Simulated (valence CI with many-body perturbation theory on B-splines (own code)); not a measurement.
## Sensitivity of CI+MBPT for Bk XXVII

Calculated by valence CI with perturbative core correlation (CI+MBPT): three valence electrons over a frozen Dirac-Fock core [Xe] 4f14, a basis of 6 s, 6 p, 5 d, 5 f, 1 g functions for each j, with the one-electron correlation potential Σ1, the two-electron term Σ2, the three-electron term Σ3, Breit, model QED; selected CI, second order for the rest, scaled by the run's own slope (own B-spline code, finite nucleus).

The last digits are not significant, and no measured levels were compared; by estimate large intervals hold to a few tenths of a per cent, small ones and those within an open d or f shell to about a per cent. Only levels of the ground parity were solved; by the run's estimate the other parity begins above the list, which can be wrong where configurations are misplaced.

The reference run has the lowest level (5d3/2^3) J=3/2 and an ionisation energy of 734.344 eV. Its largest variational space holds 2357 state functions.

Levels are named by their leading jj configuration (3d3/2^4 stands for four electrons in 3d with j = 3/2), which in mixed levels can hold well under half, so a name can repeat and another be missing. Letters in brackets count levels of one name in rising energy.

Changed runs:
A. scale of Σ2 1 → 1.2; lowest core n in screening and Σ2 4 → 2
B. size limit of the variational space 10000 → 3000; second order for the rest on → off
C. natural orbitals for correlation on → off
D. start configuration 5d3 → 5s3 (bad on purpose)

Excitation energies of the reference run in cm⁻¹, and shifts in cm⁻¹:

| Level | Reference | A | B | C |
| --- | --- | --- | --- | --- |
| (5d3/2^2 5d5/2) J=5/2 [a] | 107986 | +88 | -0.2 | -162 |
| (5d3/2^2 5d5/2) J=3/2 | 119315 | +0.2 | +0.2 | -85 |
| (5d3/2^2 5d5/2) J=7/2 | 128676 | -145 | +0.3 | -31 |
| (5d3/2^2 5d5/2) J=9/2 | 129756 | -284 | +0.4 | -4.6 |
| (5d3/2^2 5d5/2) J=1/2 | 129852 | -44 | +0.2 | -29 |
| (5d3/2^2 5d5/2) J=5/2 [b] | 173343 | -231 | +0.7 | +186 |
| (5d3/2 5d5/2^2) J=7/2 [a] | 234521 | +170 | -0.1 | -134 |
| (5d3/2 5d5/2^2) J=9/2 | 244219 | +1.0 | +0.2 | -108 |
| (5d3/2 5d5/2^2) J=3/2 [a] | 252240 | +257 | -0.1 | -22 |
| (5d3/2 5d5/2^2) J=1/2 | 257872 | +218 | +0.4 | +21 |
| (5d3/2 5d5/2^2) J=5/2 [a] | 260414 | -94 | +0.2 | -2.5 |
| (5d3/2 5d5/2^2) J=11/2 | 263422 | -324 | +0.4 | +19 |
| Ionisation energy (eV) | 734.344 | +0.228 | -7.8e-05 | -0.036 |

Run D: It gave no result: a shell was given more electrons than it holds. The program said: "a valence shell holds more than 4l+2 electrons".

Cost: 4 of the runs behind this took 80 s to 2.6 min of wall time each, on one thread of Arm Neoverse N1. The hosts were shared with other jobs.
